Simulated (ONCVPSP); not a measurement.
**Pseudopotential generation for Ti (Z = 22): ONCV, PBE, scalar-relativistic.**

Ti, optimised norm-conserving Vanderbilt (ONCV), made with ONCVPSP 4.0.1 (PBE, scalar-relativistic). Core [Ne] 3s2, reference 3p6 3d2 4s2. Waves: 4s: rc 2.55 bohr, ncon 4, nbas 7, qcut 3.3 1/bohr, 2 projectors, debl 1.8 Ha; 3p: rc 0.95 bohr, ncon 4, nbas 8, qcut 8.2 1/bohr, 2 projectors, debl 3.7 Ha; 3d: rc 2.10 bohr, ncon 4, nbas 8, qcut 7.3 1/bohr, 2 projectors, debl 3.2 Ha. Local part: polynomial inside 0.90 bohr (lpopt 5, dvloc0 0 Ha). Core correction: Teter function, fcfact 5, rcfact 1.1.

All-electron outer shells of the reference configuration (PBE, scalar-relativistic, ld1.x):

```
shell  level (eV)  outermost node (bohr)  outermost maximum (bohr)
   3s      -62.63                   0.40                      0.87
   3p      -38.86                   0.37                      0.90
   4s       -4.47                   1.24                      2.92
   3d       -4.26                      –                      0.98
```

Task: Estimate the cutoffs (Ha) at which the residual kinetic energy of the hardest occupied pseudo-wave falls to 1 and 0.1 mHa per electron.

Result: 35 Ha and 179 Ha.

Task: Does the potential have ghost states?

Result: Ghosts flagged at negative energy: s at -41.1 eV; GHOST(+) flagged for s at 165.5 eV. A true bound ghost makes a file unfit for plane-wave use.

Task: Which valence shell sets the plane-wave cutoff?

Result: 3p: 35 Ha for 1 mHa per electron, against 21 Ha for 3d.

Its largest configuration-test error is -1.8 meV (3p6 3d2 4s1). 3 of 4 tests not solved or not reliable.

The ONCVPSP run behind this took 3.3 s on one thread (processor not recorded).
